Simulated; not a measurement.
A nudged elastic band was laid between two geometries of CH4BFN2 (9 atoms, charge 0, multiplicity 1).

Computed with RKS PBE-D4/def2-SVP.

* movable images: 9
* climbing image: yes
* spring: 5.0 eV/Å²
* optimiser: quadratic models (default)
* start path: through a guess of the saddle point
* force threshold: 0.03 eV/Å
* iteration limit: 60
* end points: relaxed

Initial state:

```xyz
9
Properties=species:S:1:pos:R:3
N -1.432 0.102 1.071
C -0.365 -0.222 0.311
N 0.337 0.660 -0.327
B 1.436 0.188 -1.101
F 2.201 1.066 -1.766
H -1.698 1.086 1.146
H -1.973 -0.605 1.565
H -0.157 -1.323 0.293
H 1.740 -0.999 -1.208
```

Final state:

```xyz
9
Properties=species:S:1:pos:R:3
N -1.634 -0.089 1.248
C -0.627 -0.420 0.528
N 0.118 0.542 -0.148
B 1.246 0.298 -0.971
F 1.856 1.339 -1.555
H -0.231 1.497 0.002
H -2.056 -0.931 1.666
H -0.245 -1.452 0.362
H 1.661 -0.830 -1.150
```

(1) Which bonds break or form, and what moves?

(2) What energy profile does the band end with?

(3) What is the geometry of the highest image?

(4) What are the harmonic wavenumbers there?

The band took 12 iterations and roughly 4 core-minutes.

## Answers

(1) Bonds broken: N1–H6. Bonds formed: N3–H6.

(2) The forces met the threshold. The highest image is number 5 of 0 to 10, 136.5 kJ/mol above the first end and 160.9 kJ/mol above the last; the last end lies 24.4 kJ/mol below the first. A vibrational analysis at the climbing image gives one clearly imaginary mode, 1686i cm⁻¹: a first-order saddle point. The orbitals stay closed-shell, which can raise the energy where a bond breaks towards radicals; this wasn't checked here.

| image | path coordinate (Å) | energy (kJ/mol) | N1–H6 (Å) | N3–H6 (Å) |
| --- | --- | --- | --- | --- |
| 0 | 0.00 | 0.0 | 1.02 | 2.55 |
| 1 | 0.32 | 2.9 | 1.02 | 2.46 |
| 2 | 0.64 | 12.4 | 1.02 | 2.32 |
| 3 | 0.96 | 36.6 | 1.03 | 2.05 |
| 4 | 1.27 | 89.8 | 1.11 | 1.73 |
| 5 | 1.59 | 136.5 | 1.33 | 1.41 |
| 6 | 1.85 | 98.3 | 1.56 | 1.19 |
| 7 | 2.10 | 34.7 | 1.82 | 1.07 |
| 8 | 2.36 | -5.0 | 2.09 | 1.03 |
| 9 | 2.62 | -21.4 | 2.33 | 1.03 |
| 10 | 2.87 | -24.4 | 2.46 | 1.03 |

(3) 
```xyz
9
Properties=species:S:1:pos:R:3
N -1.450 0.105 1.091
C -0.494 -0.512 0.433
N 0.209 0.433 -0.210
B 1.343 0.271 -1.040
F 1.915 1.351 -1.594
H -0.816 1.105 0.494
H -2.147 -0.370 1.675
H -0.301 -1.603 0.410
H 1.831 -0.826 -1.276
```

(4) 1686i, 152, 187, 224, 469, 544, 748, 870, 987, 1025, 1067, 1115, 1136, 1213, 1345, 1530, 1600, 2013, 2512, 3083, 3487 cm⁻¹.

Run time: 110 s on 2 threads of Intel(R) Xeon(R) Platinum 8375C CPU @ 2.90GHz (Ice Lake), on a shared host, peak memory 0.18 GiB.
